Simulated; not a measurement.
# Nudged elastic band run: Zr₄HSe₈F

Input:

```yaml
crystal:
  lattice:
    - [7.6, 0.0, 0.0]
    - [-3.8, 6.581793, 0.0]
    - [0.0, 0.0, 14.9]
  atoms:
    - { symbol: Zr, position: [0.02830039, -0.0136923, 0.15920196] }
    - { symbol: Se, position: [0.3434419, 0.14698809, 0.26521599] }
    - { symbol: Se, position: [0.18031299, 0.31847583, 0.05366378] }
    - { symbol: Zr, position: [0.00116519, 0.47185627, 0.15896724] }
    - { symbol: Se, position: [0.35410326, 0.65432797, 0.26519763] }
    - { symbol: Se, position: [0.1832996, 0.82434163, 0.05278075] }
    - { symbol: Zr, position: [0.51520629, -0.01410038, 0.15870267] }
    - { symbol: Se, position: [0.84747208, 0.15684086, 0.26543514] }
    - { symbol: Se, position: [0.68595449, 0.31866191, 0.05222171] }
    - { symbol: Zr, position: [0.51733534, 0.49700578, 0.15779852] }
    - { symbol: Se, position: [0.8468555, 0.65129332, 0.26384948] }
    - { symbol: Se, position: [0.67408518, 0.8142122, 0.05237209] }
    - { symbol: F, position: [0.47793234, 0.50633554, 0.45342699] }
    - { symbol: H, position: [0.43539277, 0.55561338, 0.40492444] }
basis:
  ecutwfc: 420.0
kpoints:
  mp_grid: { grid: [2, 2, 1] }
hamiltonian:
  xc: pbe
  dispersion: d3bj
scf:
  occupations: { method: gaussian, width: 0.02 }
  lower_state_search: "off"
neb:
  images: 5
  f_tol: 0.05
  initial_path: idpp
  max_iterations: 58
  spring: 10.0
  final_atoms:
    - { symbol: Zr, position: [-0.01707362, -0.02116081, 0.16552167] }
    - { symbol: Se, position: [0.32128664, 0.12470689, 0.26499389] }
    - { symbol: Se, position: [0.19759123, 0.32898157, 0.06455579] }
    - { symbol: Zr, position: [0.00368545, 0.4897616, 0.14085142] }
    - { symbol: Se, position: [0.2841068, 0.67466644, 0.27348683] }
    - { symbol: Se, position: [0.17840461, 0.83928194, 0.05130588] }
    - { symbol: Zr, position: [0.51346538, -0.02174345, 0.165588] }
    - { symbol: Se, position: [0.85260578, 0.18753478, 0.26532276] }
    - { symbol: Se, position: [0.64909878, 0.32882195, 0.06443549] }
    - { symbol: Zr, position: [0.51140222, 0.50440096, 0.19087005] }
    - { symbol: Se, position: [0.90856099, 0.6751097, 0.27329004] }
    - { symbol: Se, position: [0.6608177, 0.80320033, 0.05079306] }
    - { symbol: F, position: [0.51914651, 0.52022773, 0.32565251] }
    - { symbol: H, position: [0.66690155, 0.81621043, 0.22279569] }
  order_check: true
```

Run as:

```bash
$ dft run input.yaml --threads 2 --pin off --max-ram 5120MiB --backend cpu --events-out ev --progress --plain --runs-dir out
```

Output, in part (warnings, iteration lines):

```
NEB end point (image 0): max|allowed force component| = 1.732e-2 eV/Å (the criterion of neb.relax_end_points is 1.000e-2)
NEB end point (image 6): max|allowed force component| = 2.945e-2 eV/Å (the criterion of neb.relax_end_points is 1.000e-2)
NEB iter   1: max|band force component| = 3.947e0 eV/Å  barrier→ = 4.2643 eV  barrier← = 2.3708 eV  Δτ_max = 0.2000 Å  (70 SCF iters)
NEB iter   2: max|band force component| = 4.020e0 eV/Å  barrier→ = 3.3209 eV  barrier← = 1.4274 eV  Δτ_max = 0.2000 Å  (53 SCF iters)
NEB iter   3: max|band force component| = 1.008e1 eV/Å  barrier→ = 2.3685 eV  barrier← = 0.4749 eV  Δτ_max = 0.1026 Å  (47 SCF iters)
NEB iter   4: max|band force component| = 5.963e0 eV/Å  barrier→ = 1.9675 eV  barrier← = 0.0740 eV  Δτ_max = 0.1016 Å  (45 SCF iters)
NEB iter   5: max|band force component| = 1.219e0 eV/Å  barrier→ = 1.8936 eV  barrier← = 0.0000 eV  Δτ_max = 0.1996 Å  (43 SCF iters)
NEB iter   6: max|band force component| = 3.057e0 eV/Å  barrier→ = 1.8936 eV  barrier← = 0.0000 eV  Δτ_max = 0.1010 Å  (43 SCF iters)
NEB iter   7: max|band force component| = 6.664e-1 eV/Å  barrier→ = 1.8936 eV  barrier← = 0.0000 eV  Δτ_max = 0.1071 Å  (41 SCF iters)
NEB iter   8: max|band force component| = 7.659e-1 eV/Å  barrier→ = 1.5172 eV  barrier← = -0.3764 eV  CI = image 5  Δτ_max = 0.1812 Å  (39 SCF iters)
[... lines left out ...]
NEB iter  27: max|band force component| = 5.654e-2 eV/Å  barrier→ = 1.8982 eV  barrier← = 0.0047 eV  CI = image 5  Δτ_max = 0.0497 Å  (32 SCF iters)
```

It converged. The top lies less than 8 meV above the higher end, about what the thresholds resolve: that end is a shoulder or a very shallow well. By the program's own check the climbing image is of a kind that is not told: the force calls were inconclusive, a negative curvature could not be distinguished from the path's own, the only one lies far off the path, or fixed occupations may fill a level only in part (lowest curvatures found: -1.21 and 0.98 eV/Å²). Limits of this set-up: coarse k mesh, slab without dipole correction, a typed lattice constant that wasn't relaxed here.

Final band (atoms are numbered from 1 in the order of the input):

| image | path coordinate (Å) | energy (eV) | F13–H14 (Å) | Zr1–H14 (Å) | Zr7–H14 (Å) |
| --- | --- | --- | --- | --- | --- |
| 0 | 0.00 | 0.00 | 0.94 | 5.32 | 4.75 |
| 1 | 1.09 | 0.16 | 0.95 | 4.78 | 4.24 |
| 2 | 2.19 | 0.81 | 1.04 | 4.41 | 3.81 |
| 3 | 3.28 | 1.20 | 2.35 | 4.19 | 3.19 |
| 4 | 4.37 | 1.22 | 2.47 | 3.42 | 2.42 |
| 5 | 5.46 | 1.90 | 2.43 | 2.51 | 2.12 |
| 6 | 5.68 | 1.89 | 2.48 | 2.25 | 2.24 |

Time of the run: 24 min on 2 threads of Intel(R) Xeon(R) CPU @ 2.80GHz (Skylake/Cascade Lake), on a shared host, peak memory 2.5 GiB.
